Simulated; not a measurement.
Values are calculated unless marked as measured or tabulated.
Species: Bk3+. Configuration: [Rn] 5f8. Code: a radial shooting solver on a logarithmic mesh with Libxc functionals. Model: scalar-relativistic Kohn-Sham, LDA (Slater exchange, Perdew-Wang correlation), spin-polarised, spherical densities, finite nucleus; open shells are filled with parallel spins first (spin-orbit coupling, left out, can overturn this in heavy ions); Fermi nuclear charge, rms radius 5.82 fm (estimated from 0.836 A^(1/3) + 0.57 fm).

X-ray form factor f0, the Fourier transform of the density (f0(0) = 94):

sin(theta)/lambda (1/angstrom),f0 (electrons)
0.05,93.099
0.1,90.555
0.15,86.785
0.2,82.314
0.25,77.624
0.3,73.064
0.4,64.979
0.5,58.387
0.6,52.944
0.8,44.326
1,37.806
1.25,31.551
1.5,26.536
2,19.191

The calculation behind this took 0.43 s of wall time on one thread (processor not recorded).
